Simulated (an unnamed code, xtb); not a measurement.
**C4H13BN2: 8 structures ranked**

8 gas-phase structures of C4H13BN2, from a drawn sample of its isomers (lower ones may exist). Each was relaxed with GFN2-xTB; where two conformers were screened, the lower at r2SCAN-D4/def2-SVP is listed:

A. `CCCNB(C)N`, a singlet
B. a singlet given by its coordinates
C. `CC(C)(C)NBN`, a singlet
D. `CN(C)BN(C)C`, a singlet
E. `CC[C@H](C)NBN`, a singlet
F. `CNBNC(C)C`, a singlet
G. `CB(N)NC(C)C`, a singlet
H. `CC(C)CB(N)N`, a singlet

B (Å):

```xyz
20

C     0.2671   -0.4298   -1.9531
C    -0.4016    0.0910   -0.6672
C    -0.8707    1.5297   -0.8960
C     0.6027    0.0383    0.4962
B     0.0832    0.4955    1.9370
N    -1.2525    0.3990    2.2487
N    -1.5782   -0.7130   -0.3235
H    -0.4312   -0.3949   -2.7897
H     0.5954   -1.4606   -1.8227
H     1.1343    0.1744   -2.2076
H    -1.5845    1.5740   -1.7172
H    -1.3462    1.9121    0.0017
H    -0.0242    2.1661   -1.1393
H     1.4758    0.6258    0.2057
H     0.9613   -0.9926    0.5877
H     0.8444    0.8797    2.7463
H    -1.9066    0.0556    1.5574
H    -1.6643    0.6424    3.1333
H    -2.2362   -0.7124   -1.0971
H    -1.2992   -1.6742   -0.1551
```

Close contacts (Å): C1–C2 1.54, C2–C3 1.53, C2–C4 1.54, C2–N7 1.47, C4–B5 1.60, B5–N6 1.38, C1–H8 1.09, C1–H9 1.09, C1–H10 1.09, C3–H11 1.09, C3–H12 1.09, C3–H13 1.09, C4–H14 1.09, C4–H15 1.10, B5–H16 1.18, N6–H17 1.01, N6–H18 1.01, N7–H19 1.02.

Estimate their order in r2SCAN-D4/def2-SVP energy at these geometries, lowest first.

Calculated order at r2SCAN-D4/def2-SVP: H (0.000), G (0.079), A (0.168), E (0.478), C (0.484), F (0.808), B (1.348), D (1.587) eV. Less than 1 kcal/mol parts E and C, so the order within that pair means little.

Energies above the lowest of each column, in eV; the last columns are at B3LYP/def2-SVP geometries and were run for some of them only (a dash: not run or not comparable):

```tsv
structure	GFN2-xTB	HF/STO-3G	r2SCAN-D4/def2-SVP	B3LYP/def2-SVP	CCSD(T)/def2-SVP + ΔMP2/def2-TZVPP
H	0.363	0.104	0.000	0.000	0.000
G	0.232	0.000	0.079	0.025	0.127
A	0.339	0.072	0.168	0.095	0.241
E	0.063	0.347	0.478	0.395	0.517
C	0.000	0.378	0.484	0.458	0.471
F	0.108	0.426	0.808	0.652	–
B	1.089	1.504	1.348	–	–
D	0.346	0.970	1.587	–	–
```

CCSD(T)/def2-SVP + ΔMP2/def2-TZVPP puts H lowest of those it was run on; GFN2-xTB picks C, HF/STO-3G picks G. CCSD(T)/def2-SVP + ΔMP2/def2-TZVPP orders those it was run on as H (0.000), G (0.127), A (0.241), C (0.471), E (0.517) eV. Flexible structures stand in one conformer each, not always the lowest. A keeps a small imaginary mode. Frequencies (GFN2-xTB) were run for A, C, E, G, H alone. ΔMP2 is the change of the MP2 energy from the smaller to the larger basis.

Over these structures GFN2-xTB departs from r2SCAN-D4/def2-SVP by 0.408 eV on average once a common shift is removed. The r2SCAN-D4/def2-SVP energy: about 2.3 s on a shared host (unnamed code).

Hardware used for the timed runs behind this: 4 threads of Arm Neoverse V1. The machines were shared with other jobs. The unnamed code was a development build.
